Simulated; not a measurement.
Program: an electronic-structure code. Geometries: PBE0-D4/def2-TZVP. ΔE: electronic, gas phase. CCSD(T)/CBS adds triple-zeta CCSD(T) − MP2 to the extrapolated MP2 energy (def2 sets, frozen cores). This one scheme is used for every species. Functionals use def2-TZVPP. HSE06 is defined as in plane-wave codes. No spin–orbit coupling; open shells (•) take unrestricted orbitals. def2 core potentials past Kr. For Sn outer-core shells are correlated without core-valence functions, which leaves a few kJ/mol of doubt a bond.

`N#[C][SnH]([Cl])[Cl]` + `[OH]`• → `N#[C][Sn]([Cl])[Cl]`• + H₂O  (hydrogen abstraction from the Sn–H bond)

| level | ΔE (kcal/mol) | difference from CCSD(T)/CBS |
| --- | --- | --- |
| r2SCAN-D4 | -49.6 | -1.6 |
| HSE06-D4 | -49.3 | -1.3 |
| PBE | -55.1 | -7.1 |
| revPBE | -53.3 | -5.3 |
| PBE0 | -49.1 | -1.1 |
| MP2/def2-SVP | -47.1 | 0.9 |
| CCSD(T)/def2-SVP | -42.3 | 5.7 |
| CCSD(T)/def2-TZVPP | -46.0 | 2.0 |
| MP2/def2-QZVPP | -52.8 | -4.8 |
| CCSD/CBS(def2) | -46.3 | 1.7 |
| CCSD(T)/CBS | -48.0 | 0 |

Largest T1 diagnostic among the species: 0.016.

From PBE to PBE0 (25 % exact exchange), in def2-TZVPP and without D4, ΔE moves by +6.0 kcal/mol. At CCSD(T), def2-SVP lies +5.7 kcal/mol from the extrapolated value and def2-TZVPP +2.0 kcal/mol.

CCSD(T)/CBS has its own doubt, a few kJ/mol and more with outer-core shells, so smaller differences from it don't rank the levels.

Wall-clock times of runs on species here (2 to 6 atoms): PBE0-D4/def2-TZVPP single point (4 runs), 0.2 to 27 s each on 2 to 4 threads; MP2/def2-QZVPP single point (2 runs), 14 s to 2.3 min each on 4 threads. They ran on AMD EPYC 7R13 or Arm Neoverse V1 (where recorded). Some hosts were shared, and the program was a development build.
